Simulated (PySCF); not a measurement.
Compound: Rh(C5H4OH)(CO)2, C₇H₅O₃Rh (singlet state).
Geometry (PBE0-D3(BJ)/def2-SVP, Å), atoms numbered from 1 in this order:
```xyz
16
C7H5O3Rh angstrom
Rh    -0.1120   -0.2056   -0.9151
C     -0.3635    0.7988    1.1911
O     -1.1561    1.8311    1.5069
C     -0.8432   -0.5650    1.1885
C      0.2623   -1.4196    0.9555
C      1.3808   -0.5787    0.6639
C      1.0086    0.7971    0.8758
H     -0.7161    2.6553    1.2707
H     -1.8634   -0.8566    1.4304
H      0.2484   -2.5071    0.9468
H      2.3894   -0.9233    0.4397
H      1.6637    1.6637    0.8083
C      0.8456   -0.5189   -2.4657
O      1.4514   -0.7121   -3.4197
C     -1.6384    0.1550   -1.9028
O     -2.5917    0.3520   -2.5079
```

Computed, not measured: PySCF, PBE0-D3(BJ)/def2-SVP geometry optimisation, gas phase, def2 core potentials past Kr.

Task: Which atoms are bound to Rh1, and at what distances?

Result: 7 atoms: C13 1.849 Å, C15 1.853 Å, C6 2.205 Å, C4 2.256 Å, C5 2.261 Å, C7 2.339 Å, C2 2.347 Å. The nearest atom not counted as bound is H11, at 2.93 Å.

Task: List the angles at Rh1, the widest 15.

Result: 
```csv
angle,degrees,distance of the outer atoms (Å)
C6–Rh1–C15,166.4,4.03
C4–Rh1–C13,157.3,4.03
C2–Rh1–C13,151.7,4.07
C7–Rh1–C15,136.0,3.89
C5–Rh1–C15,133.0,3.78
C5–Rh1–C13,121.1,3.59
C7–Rh1–C13,117.8,3.59
C2–Rh1–C15,107.9,3.41
C4–Rh1–C15,105.1,3.27
C6–Rh1–C13,102.8,3.18
C13–Rh1–C15,90.7,2.63
C4–Rh1–C6,61.6,2.29
C5–Rh1–C7,61.1,2.34
C4–Rh1–C7,60.6,2.32
C2–Rh1–C5,60.3,2.32
```

Task: Describe the arrangement about Rh1 in numbers.

Result: Angles from 35.0° to 166.4°. Some of the bound atoms are bonded to each other. The Rh–C distances aren't all alike: 1.849 to 2.347 Å.

Task: What are the other bond lengths?

Result: C2–O3 1.339 Å; C2–C4 1.446 Å; C2–C7 1.408 Å; C4–C5 1.417 Å; C5–C6 1.429 Å; C6–C7 1.441 Å; C13–O14, C15–O16 1.146 Å. (A selection.)

Task: Give some angles away from the centre.

Result: Rh1–C2–O3 127.2°, Rh1–C2–C4 68.3°, Rh1–C2–C7 72.2°, O3–C2–C4 122.1°, O3–C2–C7 129.1°, C4–C2–C7 108.8°, Rh1–C4–C2 75.2°, Rh1–C4–C5 71.9°, C2–C4–C5 108.1°, Rh1–C5–C4 71.5°.

Task: What are the rotational constants (commonest isotopes, rigid rotor)?

Result: A = 1353, B = 845.8, C = 631.5 MHz: an asymmetric top.

Point group: C1 (no symmetry element, even within 0.4 Å). Charge 0, singlet. Not checked by PBE0-D3(BJ)/def2-SVP frequencies.

Cost: the PBE0-D3(BJ)/def2-SVP geometry optimisation behind this (16 atoms in its input) took 5 min on one thread of AMD EPYC 9R14, with a peak memory of 0.94 GiB. The host was shared with other jobs.
